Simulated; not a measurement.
`F[SiH]([SiH3])OC=S`. The species carries charge 0 and has multiplicity 1.

```xyz
11

F    -1.750    0.962   -1.142
Si   -0.660   -0.189   -0.961
Si    1.443    0.806   -0.654
O    -1.111   -1.116    0.352
C    -0.944   -0.805    1.638
S    -1.429   -1.721    2.862
H    -0.772   -1.117   -2.104
H     1.408    1.746    0.496
H     1.803    1.544   -1.892
H     2.445   -0.261   -0.395
H    -0.433    0.151    1.802
```

Problem. List the harmonic frequencies (cm⁻¹, unscaled) at PBE0-D4/def2-TZVP. (Best estimate.)

Solution. Computed: 41, 56, 91, 94, 156, 228, 298, 370, 440, 506, 535, 785, 808, 818, 887, 908, 926, 932, 937, 1063, 1273, 1422, 2224, 2238, 2241, 2269, 3060.

Problem. Is this a minimum?

Solution. Yes, all 27 modes are real.

Problem. Give the ideal-gas thermochemistry at 298.15 K and 1 bar (rigid rotor, harmonic oscillator; point group C1, symmetry number 1).

Solution. Zero-point energy 153.2 kJ/mol; H(298) − E = 179.6 kJ/mol; entropy 408.6 J/(mol·K), of which translation 170.5, rotation 123.2, vibration 114.9; G(298) − E = 57.8 kJ/mol. Modes under 100 cm⁻¹ are hindered rotations or soft bends, so the harmonic entropy is rough.

Problem. Rotational constants (cm⁻¹)?

Solution. 0.09937, 0.03037, 0.02525.

Wall times of runs on this molecule (11 atoms): PBE0-D4/def2-TZVP vibrational analysis, 4.2 min; PBE0-D4/def2-TZVP relaxation, 4.7 min. They ran on 4 threads of Arm Neoverse V1. The hosts were shared with other jobs. The program was a development build.
